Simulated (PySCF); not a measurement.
CH6MgOSi (SMILES [CH3][Mg][O][SiH3]), singlet, at a GFN2-xTB geometry (such geometries of metal compounds can be far from the true shape); BHANDHLYP/6-31G* in PySCF.

A correct input:

Input for PySCF:
```python
from pyscf import gto, scf, dft

mol = gto.Mole()
mol.atom = '''
    Mg   -0.34070015    0.10170999    1.30983626
    C    -1.82295132    1.50203206    1.71507861
    H    -2.50855082    1.15597099    2.48058177
    H    -2.35754365    1.65362157    0.78154807
    H    -1.36841425    2.43702297    2.02776848
    O     0.37362159   -0.31996842   -0.25504715
    Si    1.03905926   -0.73722157   -1.64782926
    H     0.03058579   -1.41998839   -2.48027717
    H     2.16670806   -1.65102250   -1.37299012
    H     1.52752203    0.47253235   -2.33515085
'''
mol.basis = '6-31g*'
mol.verbose = 3
mol.build()

mf = dft.RKS(mol)
mf.xc = 'bhandhlyp'
mf.kernel()
```

It converges to -606.46449 Eh.

Edit:
```diff
 mf = dft.RKS(mol)
-mf.xc = 'bhandhlyp'
+mf.xc = '0.5*HF + 0.5*B88 + LYP'
 mf.kernel()
```

What happens when this is run?

The text has no comma between exchange and correlation. The run stops with an error: `KeyError: "LibXCFunctional: name 'LYP' not found."`.

Edit:
```diff
 mf = dft.RKS(mol)
-mf.xc = 'bhandhlyp'
+mf.xc = '0.5*HF + B88, LYP'
 mf.kernel()
```

Predict the outcome of the edited job.

The exchange weights add up to more than one. The run ends without an error, but with the wrong result: -632.75364 Eh against -606.46449 Eh for the correct input (-26.29 Eh). Signs: functional in use 0.5*HF + B88, LYP in place of bhandhlyp.
